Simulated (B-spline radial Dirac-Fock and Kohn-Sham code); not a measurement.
# Ra²¹⁺: scattering cross sections and density moments

System: the Ra²¹⁺ ion in the configuration [Kr] 4d10 4f14 5s2 5p5.

The run's input, task.json:

```json
{"items": [{
  "Z": 88,
  "q": 21,
  "cfg": [[1, 0, 2], [2, 0, 2], [2, 1, 6], [3, 0, 2], [3, 1, 6], [3, 2, 10], [4, 0, 2], [4, 1, 6], [4, 2, 10], [4, 3, 14], [5, 0, 2], [5, 1, 5]],
  "A": 226,
  "rrms": 5.7211,
  "do": ["scatter"],
  "s": [0.0, 0.05, 0.1, 0.15, 0.2, 0.25, 0.3, 0.35, 0.4, 0.45, 0.5, 0.6, 0.7, 0.8, 0.9, 1.0, 1.1, 1.2, 1.4, 1.6, 1.8, 2.0, 2.5, 3.0, 3.5, 4.0, 5.0, 6.0],
  "pz": [0, 0.1, 0.14, 0.2, 0.28, 0.4, 0.56, 0.79, 1.1, 1.6, 2.2, 3.1, 4.4, 6.2, 8.7, 12.0, 17.0, 25.0, 35.0, 49.0, 69.0],
  "hv_scatter": [2000, 8047.8, 10000, 17479.3, 20000, 100000, 500000, 1000000]
}]}
```

Command: `python xray_run.py task.json out`

The computed values come from a radial B-spline solver: configuration-average Dirac-Fock orbitals.

- Sum of ⟨r⟩: 20.33 bohr
- Sum of ⟨r²⟩: 9.924 bohr²
- Sum of ⟨1/r⟩: 709.12 per bohr
- Langevin diamagnetic susceptibility: -7.86 × 10⁻⁶ cm³/mol
- Lamb shielding (α²/3)Σ⟨1/r⟩: 12590 ppm

Coherent scattering is the Thomson cross section weighted by f₀², without anomalous dispersion; incoherent scattering is Klein-Nishina weighted by S. The Lamb formula is the non-relativistic shielding expression. Electron correlation is left out. A dash stands where the photon energy is too low for the impulse approximation behind that column.

```csv
hν (keV),coherent (b),incoherent (b),incoherent per electron (b)
2,2904,–,–
8.0478,2069,5.423,0.0809
10,1789,7.099,0.106
17.4793,1052,12.37,0.185
20,899.1,13.78,0.206
100,85.96,26.03,0.388
500,4.747,18.69,0.279
1000,1.250,13.94,0.208
```

Incoherent scattering overtakes coherent scattering between 100 and 500 keV.
